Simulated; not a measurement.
Reactions of C$_{2}$H$_{7}$AlO$_{2}$ (`CO[CH2][AlH][OH]`).

Computed with an electronic-structure code on PBE0-D4/def2-TZVP structures; ΔE is electronic, products minus reactants. CBS: MP2 limit from def2 TZ/QZ plus the TZ coupled-cluster correction, frozen cores. This one scheme is used for every species. Functionals use def2-TZVPP. B3LYP here is the variant with VWN-RPA as its local correlation; programs differ in this. Elements past krypton have def2 core potentials. For Ge, Sb, Se outer-core shells are correlated without core-valence functions, which leaves a few kJ/mol of doubt a bond. Scalar relativity is left out up to krypton. One conformer a species, not always the lowest. Close contacts that the SMILES don't draw, and that count in the energies: Se···Al 2.72 Å in `[OH][AlH][CH2][SeH]`; Al···S 2.63 Å in `C[SiH](S)[AlH][OH]`.

| reaction | B3LYP-D4 (kJ/mol) | PBE-D4 (kJ/mol) | B2PLYP (kJ/mol) | CCSD(T)/CBS(def2) (kJ/mol) |
| --- | --- | --- | --- | --- |
| `CO[CH2][AlH][OH]` + `CC(=O)OC(C)C` → `C[CH](C)[AlH][OH]` + `COCOC(C)=O` | -6 | -7 | -7 | -7 |
| `CO[CH2][AlH][OH]` + `OCF` → `[OH][AlH][O]CF` + `COC` | -169 | -152 | -173 | -168 |
| `CO[CH2][AlH][OH]` + `C#CC[SeH]` → `[OH][AlH][CH2][SeH]` + `C#CCOC` | -32 | -35 | -36 | -41 |
| `CO[CH2][AlH][OH]` + `[F][GeH2][SiH2][SiH3]` → `CO[CH2][AlH][SiH3]` + `O[SiH2][GeH2][F]` | 66 | 64 | 68 | 67 |
| `CO[CH2][AlH][OH]` + `C=CF` → `[OH][AlH]/[CH]=C/F` + `COC` | -47 | -44 | -51 | -49 |
| `CO[CH2][AlH][OH]` → `C[O][AlH][O]C` | -142 | -124 | -144 | -137 |
| `CO[CH2][AlH][OH]` + BH₃ → `[BH2][AlH][CH2]OC` + H₂O | 169 | 132 | 180 | 169 |
| `CO[CH2][AlH][OH]` + `[Cl][SbH2]` → `[OH][AlH][SbH][Cl]` + `COC` | -83 | -87 | -85 | -88 |
| `CO[CH2][AlH][OH]` + `C[SiH](O)S` → `C[SiH](S)[AlH][OH]` + `COCO` | 136 | 111 | 141 | 137 |
| `CO[CH2][AlH][OH]` + `O=CO` → `COCOC=O` + `[OH][AlH2]` | 29 | 36 | 27 | 29 |

Largest T1 diagnostic: 0.016, for `O=CO`.

Wall-clock times of runs on species here (3 to 17 atoms): PBE-D4/def2-TZVPP single point (27 runs), 0.25 to 7 s each on 2 to 4 threads, plus one NVIDIA H100 GPU for 2 of the runs; PBE0-D4/def2-TZVP vibrational analysis (20 runs), 0.8 s to 3.2 min each on 2 to 4 threads. They ran on various AMD EPYC, Arm Neoverse and Intel Xeon processors (where recorded). Some hosts and some GPUs were shared with other jobs. The program was a development build.
